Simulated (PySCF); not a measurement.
A PySCF script (with the pyscf-properties extension) for the NMR shieldings of `InChI=1S/C5H13NOSi/c1-7-3-5-2-6-8-4-5/h5-6H,2-4,8H2,1H3/t5-/m0/s1`, on a PBE0-D3(BJ)/def2-SVP geometry:

```python
import basis_set_exchange as bse
import numpy as np
from pyscf import gto, dft
from pyscf.prop import nmr

atoms = """
C     3.043097   -0.787853   -0.070682
O     1.669878   -0.625847    0.081184
C     1.194917    0.604401   -0.382039
C    -0.304928    0.686694   -0.167859
C    -0.687538    0.661669    1.318830
N    -2.118112    0.430202    1.383846
Si   -2.728387   -0.472615    0.030494
C    -1.080700   -0.430625   -0.887920
H     3.616839   -0.023742    0.491185
H     3.353762   -0.728273   -1.133278
H     3.313580   -1.780614    0.316228
H     1.426055    0.726813   -1.461279
H     1.700528    1.438813    0.150323
H    -0.636456    1.658236   -0.575417
H    -0.416283    1.625118    1.787687
H    -0.094301   -0.125035    1.825857
H    -2.540789    0.483272    2.300974
H    -3.194228   -1.865206    0.344656
H    -3.869823    0.201715   -0.670436
H    -1.148258   -0.254848   -1.972093
H    -0.559246   -1.390225   -0.736103
"""
names = dict.fromkeys(["C", "O", "N", "Si", "H"], "pcSseg-1")
basis = {el: gto.basis.parse(bse.get_basis(n, elements=[el], fmt="nwchem")) for el, n in names.items()}
mol = gto.M(atom=atoms, basis=basis, charge=0, verbose=0)
mf = dft.RKS(mol, xc="PBE0")
mf.grids.level = 2
mf.grids.alignment = dft.numint.BLKSIZE   # the property module wants whole blocks of grid points
mf.conv_tol = 1e-9
mf.kernel()

calc = nmr.RKS(mf)   # GIAO
C = mf.mo_coeff
Co = C[:, mf.mo_occ > 0]
resp = mf.gen_response(singlet=True, hermi=2)
def vind(x):   # induced exchange potential for any number of trial vectors
    d = np.einsum("pi,xij,qj->xpq", C, 2 * x.reshape(-1, C.shape[1], Co.shape[1]), Co, optimize=True)
    return np.einsum("xpq,pi,qj->xij", resp(d - d.transpose(0, 2, 1)), C, Co, optimize=True).ravel()
mo1, _ = nmr.rhf.solve_mo1(calc, with_cphf=vind)
sigma = calc.kernel(mo1)
for i, s in enumerate(sigma):   # ppm
    print("%2d %-2s %9.2f" % (i, mol.atom_pure_symbol(i), np.trace(s) / 3))
```

**Question.** What are the results?

**Answer.** 
```
 0 C     125.22
 1 O     317.39
 2 C     110.19
 3 C     142.57
 4 C     134.39
 5 N     244.27
 6 Si    371.01
 7 C     174.34
 8 H      28.19
 9 H      28.18
10 H      27.54
11 H      28.05
12 H      28.09
13 H      29.43
14 H      28.41
15 H      28.23
16 H      31.58
17 H      26.38
18 H      26.37
19 H      30.70
20 H      29.83
```

These numbers come from an equivalent density-fitted implementation of the same equations, which agrees with the script to about 0.01 ppm for H and up to a few tenths of a ppm for heavy atoms, so last digits may differ.

**Question.** Turn these shieldings into chemical shifts. Chemical shifts δ = σref − σ; 13C (σref 184.41) and 29Si (σref 351.99) and 1H (σref 31.27) against TMS; 17O (σref 334.56) vs H2O; NH3 for 15N (σref 265.67), all at this level.

**Answer.** Averaging equivalent atoms: C 2: 74.2; C 0: 59.2; C 4: 50.0; C 3: 41.8; C 7: 10.1; O 1: 17.2; N 5: 21.4; Si 6: -19.0; H 18: 4.89; H 17: 4.89; H 8/9/10: 3.30; H 11: 3.21; H 12: 3.17; H 15: 3.04; H 14: 2.86; H 13: 1.83; H 20: 1.44; H 19: 0.57; H 16: -0.32 ppm. Experimental scales use liquid or dissolved standards, which lie at an offset from isolated NH3 (liquid NH3: subtract about 20 ppm) and H2O (liquid H2O: subtract about 36 ppm).

Size and cost of the density-fitted run: 208 basis functions, 2.1 min wall time on 1 thread of an AMD EPYC, shared host; peak memory 0.88 GiB.
